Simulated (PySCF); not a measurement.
## Correlation energy of Po²⁺ (polonium, charge +2)

[Xe] 4f14 5d10 6s2 6p2, high-spin 3P determinant. Computed with PySCF 2.14 in x2c-QZVPPall (16s10p9d6f1g, 142 functions), with scalar relativity by spin-free X2C-1e. Frozen: [Xe] 4f14 5d10; 4 electrons correlated.

MP2 pair energies summed by pair of shells (mhartree):

```
 pair  energy  share (%)
6s-6p  -26.69       62.4
6s-6s  -12.05       28.2
6p-6p   -4.00        9.4
```

Total MP2 correlation energy: -42.74 mhartree.

Same-spin part -7.32 and opposite-spin part -35.42 mhartree; SCS-MP2 scales them by 1/3 and 6/5 to -44.94 mhartree.

Spin-orbit coupling is strong in this species, so the high-spin LS determinant is a model state.
